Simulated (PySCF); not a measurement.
# Electronic structure of At⁶⁶⁺ (astatine, charge +66) at the UHF level

Configuration: [Ar] 3d1, 2D determinant. Calculation: PySCF 2.14, in an even-tempered Gaussian basis (17 s from 20 bohr⁻², ratio 2.5; 13 p from 26 bohr⁻², ratio 2.5; 7 d from 26 bohr⁻², ratio 2.5; 4 f from 89 bohr⁻², ratio 2.7; 3 g from 130 bohr⁻², ratio 2.7); scalar relativity by spin-free X2C-1e.

```
Total energy                                                  : -18000.236367 hartree
One-electron energy                                           : -19704.0365 hartree
Hartree (Coulomb) energy                                      : 1929.5934 hartree
Exchange energy                                               : -225.7933 hartree
⟨S²⟩                                                          : 0.7501
⟨L²⟩                                                          : 6.001
Sum of ⟨r⟩                                                    : 1.887 bohr
Sum of ⟨r²⟩                                                   : 0.2830 bohr²
Traceless quadrupole moment −½Σ⟨3z² − r²⟩ along its main axis : 0.00618 e·bohr²
```

```json
{"shell": "1s α", "electrons": "1", "mean orbital energy (eV)": "-101543.0", "spread (eV)": "0", "rms radius, mean of both spins (bohr)": "0.0172"}
{"shell": "1s β", "electrons": "1", "mean orbital energy (eV)": "-101542.8", "spread (eV)": "0", "rms radius, mean of both spins (bohr)": "0.0172"}
{"shell": "2s α", "electrons": "1", "mean orbital energy (eV)": "-22732.1", "spread (eV)": "0", "rms radius, mean of both spins (bohr)": "0.0688"}
{"shell": "2s β", "electrons": "1", "mean orbital energy (eV)": "-22721.0", "spread (eV)": "0", "rms radius, mean of both spins (bohr)": "0.0688"}
{"shell": "2p α", "electrons": "3", "mean orbital energy (eV)": "-20202.1", "spread (eV)": "2.786", "rms radius, mean of both spins (bohr)": "0.0636"}
{"shell": "2p β", "electrons": "3", "mean orbital energy (eV)": "-20190.3", "spread (eV)": "11.458", "rms radius, mean of both spins (bohr)": "0.0636"}
{"shell": "3s α", "electrons": "1", "mean orbital energy (eV)": "-8853.4", "spread (eV)": "0", "rms radius, mean of both spins (bohr)": "0.167"}
{"shell": "3s β", "electrons": "1", "mean orbital energy (eV)": "-8840.4", "spread (eV)": "0", "rms radius, mean of both spins (bohr)": "0.167"}
{"shell": "3p α", "electrons": "3", "mean orbital energy (eV)": "-8099.4", "spread (eV)": "5.555", "rms radius, mean of both spins (bohr)": "0.168"}
{"shell": "3p β", "electrons": "3", "mean orbital energy (eV)": "-8083.6", "spread (eV)": "13.678", "rms radius, mean of both spins (bohr)": "0.168"}
{"shell": "3d α", "electrons": "1", "mean orbital energy (eV)": "-7489.9", "spread (eV)": "0", "rms radius, mean of both spins (bohr)": "0.150"}
```

Spin-orbit coupling, absent here, splits the open shell strongly.

Densities and radii are taken from the X2C orbitals without a picture-change correction, which distorts them close to the nucleus.

Spin-orbit constants ζ (cm⁻¹) from the X2C one-electron operator on these orbitals: bare nucleus, nucleus screened by l(l+1)(2l+1)/3 electrons, and screened by the Breit-Pauli mean field of the electrons.

| shell | bare | screened nucleus | mean field |
| --- | --- | --- | --- |
| 2p | 12900000 | 12600000 | 12510000 |
| 3p | 3361000 | 3282000 | 3262000 |
| 3d | 537400 | 474200 | 472200 |

To first order the Landé constant is A = 472200 cm⁻¹, so the lowest level has J = 3/2 and lies 87.8 eV below the centre of the term. First order in ζ underestimates the shift of the j = l − 1/2 level at high Z.
